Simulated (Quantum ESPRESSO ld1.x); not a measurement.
Q: The mean radii <r> (bohr) of the occupied orbitals of an atom or ion are listed with their occupations. Calculated with ld1.x of Quantum ESPRESSO 7.5: Dirac Kohn-Sham, PBEsol, spin-unpolarised, spherical densities, point nucleus.

orbital  occ.      <r>
1s1/2       2  0.01197
2s1/2       2  0.04905
2p1/2       2  0.03923
2p3/2       4  0.05037
3s1/2       2   0.1229
3p1/2       2   0.1143
3p3/2       4   0.1315
3d3/2     0.4   0.1116
3d5/2     0.6   0.1166

Name the element and its charge. Open shells, if any, are shared by 2j + 1.

A: Z = 100, fermium, charge +81: Fm81+ in [Ar] 3d1. The 1s radius gives Z: for a bare nucleus <r> = (2 gamma + 1)/(2Z) with gamma = sqrt(1 - (Z/c)^2), 0.01184 bohr for Z = 100, and screening makes it slightly larger (0.01197 here). The occupations add up to 19, and the charge is Z minus that.

The calculation behind this took 0.63 s on one thread (processor not recorded).
